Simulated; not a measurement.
# CH5AlOTe: structure from calculated spectroscopic constants

These gas-phase data were calculated for one isomer of CH5AlOTe at r2SCAN-D4/def2-SVP (harmonic, unscaled wavenumbers; equilibrium rotational constants with average atomic masses):

| Item | Value |
| --- | --- |
| rotational constants | 5.62, 1.278, 1.048 GHz |
| all wavenumbers above 1500 cm⁻¹ | 3949, 3143, 3126, 3029, 2123 |
| dipole moment | 0.26 D (PBE0/def2-TZVPD) |

Candidates:

(1) `[CH3][Al]([OH])[TeH]`, a singlet
(2) `C[Te][AlH][OH]`, a singlet

Problem. Assign the data to one candidate and say why.

Solution. Candidate (1). No mode falls between 1700 and 2050 cm⁻¹, where the Al–H stretch of (2) would stand.

The same quantities for all candidates:

|  | rotational constants (GHz) | wavenumbers above 1500 cm⁻¹ | dipole (D) | E above the lowest, r2SCAN-D4/def2-SVP (kcal/mol) |
| --- | --- | --- | --- | --- |
| (1) | 5.62, 1.278, 1.048 | 3949, 3143, 3126, 3029, 2123 | 0.26 | 0.0 |
| (2) | 5.29, 1.731, 1.315 | 3934, 3209, 3205, 3068, 1938 | 1.42 | 13.2 |

Harmonic stretches to hydrogen usually lie a few per cent above observed fundamentals. Each candidate is one conformer. Atoms past krypton carry core potentials. Programs: an electronic-structure code.

Run times: 6 timed runs behind this (inputs of 9 atoms) took 5.7 to 64 s of wall time each (median 32 s), on 2 threads of Intel Xeon 6975P-C (Granite Rapids). Launch command: `dft run input.yaml --threads 2 --pin off --max-ram 4350MiB --events-out events.jsonl --progress --plain --runs-dir runs`. The hosts were shared with other jobs. The program was a development build.
